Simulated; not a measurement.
Be3+, 1 electrons, occupied as 1s0.5 2p0.5 (fractional occupations, a model configuration).

All-electron calculation, scalar-relativistic Kohn-Sham, PBEsol, spin-polarised, spherical densities, finite nucleus; open shells are filled with parallel spins first; Fermi nuclear charge, rms radius 2.519 fm. Program: a radial shooting solver on a logarithmic mesh with Libxc functionals.

Energy parts (eV):
part                    energy
total                 -136.524
kinetic                136.433
electron-nucleus      -272.398
Hartree                 17.206
exchange-correlation   -17.766

Orbitals (lengths in bohr, moments of r in powers of bohr; <r^-3> diverges for s and p1/2; r(max) is where P^2 peaks):
| orbital | occ. | eigenvalue (eV) | <r^4> | r(max) | <r> | <r^-3> |
|---|---|---|---|---|---|---|
| 1s up | 0.5 | -205.8699 | 0.08483 | 0.2455 | 0.3701 | - |
| 2s up | 0 | -44.4585 | 13.20 | 1.342 | 1.556 | - |
| 2p up | 0.5 | -42.7739 | 8.648 | 1.065 | 1.332 | 2.316 |
| 3d up | 0 | -16.7347 | 153.7 | 2.498 | 2.912 | 0.1183 |

The highest occupied level is 2p up at -42.774 eV. The configuration is held as typed, so some empty levels lie below it. The density falls to 0.001 e/bohr^3 at r = 2.36 bohr. The spin density at the nucleus is 10.71 e/bohr^3 (1s 10.71). Summed over all electrons, <r^2> = 1.161 bohr^2, which gives a Langevin (diamagnetic) susceptibility term of -0.919 x 10^-6 cm^3/mol. The electron density at the nucleus is 10.71 e/bohr^3 (large components only).

Run time: the calculation behind this needed 0.04 s of wall time on one thread (processor not recorded).
